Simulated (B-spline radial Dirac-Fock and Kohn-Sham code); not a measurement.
## The free roentgenium atom: differential elastic cross section for electrons at 2.62 keV

Method: relativistic (Dirac) partial waves in the static field of the Dirac-Fock atom with Furness-McCarthy exchange, without polarisation or absorption potentials. Computed with a radial atomic solver.

Input file task.json (cfg lists n, l and occupation; rrms is the nuclear radius in fm):

```json
{"items": [{
  "Z": 111,
  "q": 0,
  "cfg": [[1, 0, 2], [2, 0, 2], [2, 1, 6], [3, 0, 2], [3, 1, 6], [3, 2, 10], [4, 0, 2], [4, 1, 6], [4, 2, 10], [4, 3, 14], [5, 0, 2], [5, 1, 6], [5, 2, 10], [5, 3, 14], [6, 0, 2], [6, 1, 6], [6, 2, 10], [7, 0, 1]],
  "A": 282,
  "rrms": 6.0522,
  "do": "elastic",
  "energies": [[2620.0, 0]],
  "theta": [5, 10, 15, 20, 25, 30, 35, 40, 45, 50, 55, 60, 65, 70, 75, 80, 85, 90, 95, 100, 105, 110, 115, 120, 125, 130, 135, 140, 145, 150, 155, 160, 165, 170, 175]
}]}
```

Launch: `python xray2_run.py task.json out`

```
θ (°)  dσ/dΩ (Å²/sr)  Sherman function
    5           17.7             0.000
   10           3.04            -0.004
   15          0.942            -0.009
   20          0.444             0.002
   25          0.253             0.029
   30          0.161             0.055
   35          0.107             0.053
   40         0.0726             0.004
   45         0.0510            -0.088
   50         0.0385            -0.176
   55         0.0326            -0.186
   60         0.0304            -0.098
   65         0.0296             0.037
   70         0.0279             0.170
   75         0.0242             0.280
   80         0.0184             0.368
   85         0.0117             0.412
   90        0.00635             0.271
   95        0.00433            -0.369
  100        0.00677            -0.622
  105         0.0132            -0.415
  110         0.0215            -0.243
  115         0.0287            -0.129
  120         0.0316            -0.048
  125         0.0287             0.022
  130         0.0206             0.098
  135         0.0100             0.223
  140        0.00197             0.605
  145        0.00145            -0.587
  150         0.0123            -0.272
  155         0.0357            -0.157
  160         0.0692            -0.101
  165          0.107            -0.066
  170          0.143            -0.040
  175          0.167            -0.019
```

The total elastic cross section is 2.04 Å², the first transport cross section 0.349 Å² and the second, weighted with (3/2) sin²θ, 0.359 Å². The mean deflection is ⟨1 − cos θ⟩ = 0.171, and 7.0 % of the collisions scatter beyond 90°.

On this grid of angles the cross section has minima near 95°, 145°.

Phase shifts modulo π (rad) for κ = −1 to −5: -1.019, -0.317, 0.866, -0.951, 0.656.
